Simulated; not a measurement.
Species: H4NSi, SMILES `N[SiH2-]` (charge -1, multiplicity 1).

**Question.** Give a relaxed geometry from the program with B3LYP-D3(BJ)/def2-TZVPD.

**Answer.** Several could match; the one computed here: the end point of this relaxation (other conformers can exist; outside a Z-matrix the atoms follow the SMILES, hydrogens last).
Cartesian coordinates (Å) in one orientation:
```xyz
6

N     -0.864    -0.309    -0.245
Si     0.857     0.274    -0.540
H     -1.549     0.264    -0.719
H     -1.163    -0.408     0.720
H      1.592    -0.950     0.048
H      1.126     1.129     0.736
```
